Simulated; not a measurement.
1,2-elimination

Start structure (CH$_{8}$N$_{2}$Si, singlet), relaxed at PBE0-D4/def2-TZVP:

```
12
angstrom
Si 0.0441 0.4432 0.1219
N 1.7149 0.4380 -0.2599
N -0.8016 0.5887 -1.3649
H -0.5903 1.3439 -1.9965
H -0.0860 1.5901 1.0733
C -0.6484 -1.0780 0.9558
H 2.1134 -0.2409 -0.8873
H 2.3930 0.7969 0.3903
H -1.7644 0.3049 -1.4378
H -0.1442 -1.2524 1.9096
H -0.5132 -1.9660 0.3326
H -1.7172 -0.9682 1.1630
```

The step: CH₈N₂Si ([CH3][SiH]([NH2])[NH2]) → CH₅NSi ([CH3][SiH][NH]) + NH₃ (still joined by a long Si–N bond); bonds formed: N2–H4; bonds broken: N3–H4; bonds weakened to dative contacts: Si1–N2. Program: an electronic-structure code. Basis: def2-TZVPP and def2-QZVPP. Cores are frozen in the correlated methods. Extrapolation: Hartree–Fock as exp(−7.88 √X), correlation as X^−2.97. Energies below are by CCSD(T) at an estimated basis limit (MP2 extrapolated from triple and quadruple zeta, plus CCSD(T) − MP2 in triple zeta).

Question: What are the electronic barrier and the energy of the step, from the start structure to the end structure? (Judge from chemistry; the value comes from the calculation.)

Answer: Computed: Barrier 52.83 kcal/mol; step energy 47.08 kcal/mol (uphill); reverse barrier, their difference, 5.75 kcal/mol. Barrier and step energy count from the start structure, the reverse barrier from the end structure.

The saddle point: One imaginary mode of 1116i cm⁻¹.
```
  pair  start (Å)  saddle (Å)  end (Å)
 N2–H4       3.02        1.18     1.03
Si1–N2       1.71        1.87     1.94
 N3–H4       1.01        1.48     2.15
```

Zero-point energy (harmonic, PBE0-D4): ZPE is 61.37 kcal/mol at the start and 59.11 kcal/mol at the saddle, so the barrier goes from 52.83 to 50.56 kcal/mol.

First-order rate constant out of the start structure at 898 K by transition-state theory, with harmonic vibrational free energies alone and no tunnelling: ΔA‡ = 53.83 kcal/mol, so k = (kB T/h) exp(−ΔA‡/kB T) ≈ 10^0 s⁻¹ (an order of magnitude at best: rotation, the number of equivalent paths and anharmonicity are left out).

No T1 diagnostic of these runs exceeds 0.014.

Labels in which every atom is bracketed show which atoms are joined, not bond orders.

For scale, one of the runs: CCSD(T)/def2-TZVPP, 247 basis functions, launched by `dft run in.yaml --threads 4 --pin off --events-out ev --progress --plain --max-ram 9574MiB`. The run took 29 s on 4 CPU threads of an Intel Xeon 6975P-C (shared host), with 5.6 GiB of host memory at its peak.
